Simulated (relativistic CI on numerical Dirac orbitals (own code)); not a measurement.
**Sensitivity of the levels of Np17+ to α**

Calculated at this level of theory: Dirac-Coulomb-Breit CI, separate exchange-only KLI orbitals for each configuration, derivatives by finite differences, unscaled Slater integrals, QED left out (own radial code, finite nucleus).

CI space (outside the closed core [Kr] 4d10 4f14): 5s2 5p6 5d8, 5s2 5p6 5d7 5f, 5s2 5p5 5d9, 5s2 5p6 5d7 6s, 5s2 5p4 5d10, 5s2 5p6 5d7 6p, 5s 5p6 5d9, 5s2 5p6 5d6 6s2. Levels of other configurations are missing.

With x = (α/α₀)² − 1 an excitation energy changes as ω = ω₀ + qx; K = 2q/ω₀ is the relative enhancement. Terms are leading LS components, so labels can repeat.

Lowest level 5s2 5p6 5d8 3F_4.

```tsv
Level	ω₀ (cm⁻¹)	q (cm⁻¹)	K
5s2 5p6 5d8 1D_2	14461	-1067	-0.148
5s2 5p6 5d8 3P_0	46223	3295	0.143
5s2 5p6 5d8 3F_3	74677	77730	2.08
5s2 5p6 5d8 3P_2	90430	78670	1.74
5s2 5p6 5d8 3P_1	98144	77900	1.59
5s2 5p6 5d8 1G_4	103759	75900	1.46
5s2 5p6 5d8 3F_2	162420	156000	1.92
5s2 5p6 5d8 1S_0	206189	154200	1.5
5s2 5p6 5d7 6s 5F_5	732873	-381000	-1.04
5s2 5p6 5d7 6s 3F_4	748215	-373100	-0.997
5s2 5p6 5d7 6s 3P_2	760670	-379600	-0.998
5s2 5p6 5d7 6s 3D_1	766183	-375900	-0.981
5s2 5p6 5d7 6s 3D_3	769755	-374700	-0.974
5s2 5p6 5d7 6s 1D_2	778613	-369100	-0.948
5s2 5p6 5d7 6s 5F_4	809032	-302200	-0.747
5s2 5p6 5d7 6s 5F_3	816011	-298800	-0.732
5s2 5p6 5d7 6s 3G_5	825063	-305100	-0.739
5s2 5p6 5d7 6s 5P_1	827845	-299900	-0.725
5s2 5p6 5d7 6s 5P_3	830651	-298300	-0.718
5s2 5p6 5d7 6s 5P_2	831307	-300400	-0.723
5s2 5p6 5d7 6s 3F_4	833591	-297300	-0.713
5s2 5p6 5d7 6s 3P_1	839845	-297300	-0.708
5s2 5p6 5d7 6s 3H_6	841346	-302600	-0.719
```

At this charge energies of transitions that change n are usually good to better than 1 %, and those within a shell (Δn = 0) to a few per cent. Terms inside the open d or f shell come out too wide with unscaled integrals, by 10 to 20 % near the neutral atom and by less at high charge.
